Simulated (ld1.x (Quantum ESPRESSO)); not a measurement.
**Configuration tests for arsenic (As) (PAW)**

- Element: As (Z = 33)
- Generator: ld1.x (Quantum ESPRESSO) 7.5
- Type: PAW
- Functional: LDA (PZ)
- Relativity: fully relativistic
- Frozen core: [Ne] 3s2
- Valence charge: 21
- Reference configuration: 3p6 3d10 4s1 4p4
- Partial waves: 4s (bound): rcut 1.25, rcutus 1.60 bohr; 4s channel at 0.45 Ry: rcut 1.25, rcutus 1.60 bohr; 3p (bound): rcut 1.00, rcutus 1.20 bohr; 4p (bound): rcut 1.00, rcutus 1.20 bohr; 3d (bound): rcut 1.10, rcutus 1.35 bohr; 3d channel at -1.75 Ry: rcut 1.10, rcutus 1.35 bohr
- Local potential: all-electron potential smoothed inside 0.64 bohr (lloc = -1)
- Core correction: a·sin(br)/r model core, default radius (ld1.x builds one for every PAW set, though the input has nlcc=.false.)
- Augmentation charge: PSQ, radius 0.80 bohr

Open shells are filled in proportion to 2j + 1 (rel_dist='average').

Energies are relative to the spin-unpolarised reference configuration 3p6 3d10 4s1 4p4; without spin polarisation the order of configurations can differ from experiment. Not all tests gave a result: test run stopped at test 4 of 7 (negative rho).

```
valence configuration  charge  ΔE all-electron (eV)  error AE − PS (meV)
     3p6 3d10 4s2 4p3       0                -9.477                 +0.9
     3p6 3d10 4s2 4p2      +1                -0.149                 +0.2
     3p6 3d10 4s2 4p1      +2                18.018                 +1.3
```

Levels in the configuration 3p6 3d10 4s2 4p3:

| level | all-electron (eV) | pseudo (eV) |
| --- | --- | --- |
| 3p j=1/2 | -136.768 | -136.789 |
| 3p j=3/2 | -131.732 | -131.753 |
| 3d j=3/2 | -41.317 | -41.337 |
| 3d j=5/2 | -40.586 | -40.606 |
| 4s j=1/2 | -14.699 | -14.702 |
| 4p j=1/2 | -5.538 | -5.540 |
| 4p j=3/2 | -5.256 | -5.258 |

The ghost test of this file was not conclusive.

The calculation behind this took 1.6 s of wall time on one thread (processor not recorded).
